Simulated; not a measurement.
Values are calculated unless marked as measured or tabulated.
All-electron atom: the radium ion Ra12+ in [Xe] 4f14 5d8 (the NIST ground configuration).

Code: a radial shooting solver on a logarithmic mesh with Libxc functionals. Model: non-relativistic Kohn-Sham, PBEsol, spin-unpolarised, spherical densities, point nucleus; relativity is left out, which matters for an element this heavy.

Energy parts (Ry):
part                        energy
total                  -46107.9657
kinetic                 46098.0474
electron-nucleus      -108444.4731
Hartree                 17026.0785
exchange-correlation     -787.6185

Orbitals (lengths in bohr, moments of r in powers of bohr):
orbital  occ.  eigenvalue (Ry)       <r^4>
1s          2        -6741.531   3.926e-07
2s          2        -1168.097  0.00006192
2p          6        -1128.731  0.00003848
3s          2        -298.7925    0.002024
3p          6        -279.7267    0.001764
3d         10        -244.0933    0.001139
4s          2        -82.41169     0.04067
4p          6        -73.77628     0.04233
4d         10        -57.72509     0.04542
4f         14        -35.64756     0.05100
5s          2        -27.02250      0.7234
5p          6        -23.75439      0.8738
5d          8        -18.05627       1.365
6s          0        -12.47448       9.099
6p          0        -11.24049       11.53

The highest occupied level is 5d at -245.67 eV. Virial ratio -V/T = 2.00022.

Cost: the run behind this needed 0.12 s (wall time) on one thread (processor not recorded).
